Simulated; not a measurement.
Results at the PBE0-D4/def2-TZVP geometry: HOMO–LUMO gap (PBE0/def2-TZVPP) 5.52 eV; LUMO energy (B3LYP/def2-TZVPP) -1.44 eV; size of the dipole moment (PBE/def2-TZVPP) 0.81 D.

Each molecule was computed in one conformer, which needn't be the lowest.

Q: Which molecule gave them?
A. `[NH]=[V]([NH2])([NH2])[OH]`
B. `C[N]=[V]([NH2])([NH2])[NH2]`
C. `[NH]=[V]([Cl])([Cl])[Cl]`
D. `C[O][V]([CH3])([NH2])=[O]`

A: A. The others give `C[O][V]([CH3])([NH2])=[O]`: 6.13, -2.17, 3.95; `C[N]=[V]([NH2])([NH2])[NH2]`: 5.76, -1.00, 0.30; `[NH]=[V]([Cl])([Cl])[Cl]`: 5.12, -3.98, 2.06.

B3LYP here is the variant with VWN-RPA as its local correlation; programs differ in this.

Wall-clock times of runs on species here: PBE0-D4/def2-TZVP vibrational analysis (3 runs), 2.3 to 6.2 min each. They ran on 2 to 4 threads of AMD EPYC 7R13 or Intel Xeon at 2.5 GHz (where recorded), plus one NVIDIA H100 GPU for 2 of the runs. Some shared hosts and GPUs; development build.
